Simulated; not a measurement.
Values are calculated unless marked as measured or tabulated.
Species: Fm3+. Configuration: [Hg] 5f11 6p4 6d2 (not the ground configuration). Level of theory: scalar-relativistic Kohn-Sham, exchange-only PBE, spin-unpolarised, spherical densities, finite nucleus; Fermi nuclear charge, rms radius 5.89 fm (estimated from 0.836 A^(1/3) + 0.57 fm) (a radial shooting solver on a logarithmic mesh with Libxc functionals).

Unscreened Slater integrals over Kohn-Sham orbitals (hartree).

| integral | value |
|---|---|
| F0(6d,6d) | 0.40271 |
| F2(6d,6d) | 0.21617 |
| F4(6d,6d) | 0.14469 |
| F0(6d,5f) | 0.49683 |
| F2(6d,5f) | 0.15827 |
| F4(6d,5f) | 0.082450 |
| G1(6d,5f) | 0.078836 |
| G3(6d,5f) | 0.062135 |
| G5(6d,5f) | 0.047681 |
| F0(6d,6p) | 0.46577 |
| F2(6d,6p) | 0.22413 |
| G1(6d,6p) | 0.24551 |
| G3(6d,6p) | 0.15446 |
| F0(6d,6s) | 0.48728 |
| G2(6d,6s) | 0.11697 |
| F0(5f,5f) | 0.87289 |
| F2(5f,5f) | 0.43504 |
| F4(5f,5f) | 0.28478 |
| F6(5f,5f) | 0.20938 |
| F0(5f,6p) | 0.67332 |
| F2(5f,6p) | 0.29143 |
| G2(5f,6p) | 0.18049 |
| G4(5f,6p) | 0.13515 |
| F0(5f,6s) | 0.78161 |
| G3(5f,6s) | 0.23719 |
| F0(6p,6p) | 0.58957 |
| F2(6p,6p) | 0.32341 |
| F0(6p,6s) | 0.64568 |
| G1(6p,6s) | 0.39547 |
| F0(6s,6s) | 0.73088 |

Derived for the open shells (J is the average intra-shell exchange parameter used in DFT+U). 5f: F4/F2 = 0.655, F6/F2 = 0.481, J = (286 F2 + 195 F4 + 250 F6)/6435 = 0.03610 hartree. 6p: J = F2/5 = 0.06468 hartree. 6d: Racah B = F2/49 - 5 F4/441 = 0.002771 hartree, C = 35 F4/441 = 0.01148 hartree, C/B = 4.14, F4/F2 = 0.669, J = (F2 + F4)/14 = 0.02578 hartree.

Cost: the calculation behind this took 0.2 s of wall time on one thread (processor not recorded).
